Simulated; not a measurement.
C2H9BN2, SMILES `BN(C)CN`, relaxed with RKS PBE-D4/def2-SVP from a rough embedded geometry. The force threshold is 0.03 eV/Å; the program also tests the step.

The species carries charge 0 and has multiplicity 1.

Start:

```xyz
14

B     0.205    0.056   -1.534
N    -0.455   -0.051   -0.176
C    -0.822   -1.439   -0.010
C     0.384    0.338    0.961
N     0.562    1.812    1.008
H    -0.240    0.868   -2.339
H     1.197   -0.483   -1.783
H     0.001   -2.131    0.043
H    -1.563   -1.764   -0.863
H    -1.435   -1.584    0.921
H     1.456   -0.086    0.787
H     0.016    0.007    1.894
H     1.099    2.213    0.145
H    -0.405    2.246    0.944
```

| step | energy (eV) | largest force (eV/Å) | largest move (Å) |
| --- | --- | --- | --- |
| 1 | -5863.3884 | 4.636 | 0.000 |
| 2 | -5863.7772 | 1.312 | 0.162 |
| 3 | -5863.9142 | 0.477 | 0.082 |
| 4 (rejected) | -5863.9010 | 1.060 | 0.060 |
| 5 | -5863.9341 | 0.136 | 0.029 |
| 6 | -5863.9477 | 0.112 | 0.100 |
| 7 | -5863.9605 | 0.123 | 0.053 |
| 8 | -5863.9870 | 0.183 | 0.073 |
| 9 | -5864.1140 | 0.618 | 0.195 |
| 10 | -5864.2815 | 0.605 | 0.168 |
| 11 | -5864.5220 | 0.732 | 0.196 |
| 12 | -5864.7898 | 0.704 | 0.191 |
| 13 | -5865.0597 | 0.599 | 0.197 |
| 14 | -5865.2377 | 0.416 | 0.200 |
| 15 | -5865.3673 | 0.476 | 0.200 |
| 16 | -5865.4393 | 0.232 | 0.200 |
| 17 | -5865.4729 | 0.186 | 0.200 |
| 18 | -5865.4891 | 0.200 | 0.200 |
| 19 | -5865.4980 | 0.447 | 0.182 |
| 20 | -5865.5130 | 0.258 | 0.068 |
| 21 | -5865.5260 | 0.033 | 0.131 |
| 22 (rejected) | -5865.5244 | 0.218 | 0.166 |
| 23 | -5865.5260 | 0.081 | 0.081 |
| 24 | -5865.5300 | 0.093 | 0.074 |
| 25 (rejected) | -5865.5296 | 0.107 | 0.018 |
| 26 | -5865.5308 | 0.012 | 0.009 |

End:

```xyz
14

B    -0.117    0.386   -1.519
N    -0.170   -0.239   -0.269
C    -0.766   -1.552   -0.066
C     0.361    0.329    1.000
N     0.974    1.618    0.952
H    -0.591   -0.196   -2.478
H     0.392    1.483   -1.642
H    -0.022   -2.272    0.343
H    -1.150   -1.947   -1.024
H    -1.607   -1.502    0.662
H     1.091   -0.407    1.410
H    -0.485    0.354    1.727
H     1.772    1.621    0.306
H     0.317    2.324    0.597
```

Hardware: 4 threads of an AMD EPYC 9R45 on a shared host. Wall time 14 s, peak host memory 0.17 GiB.
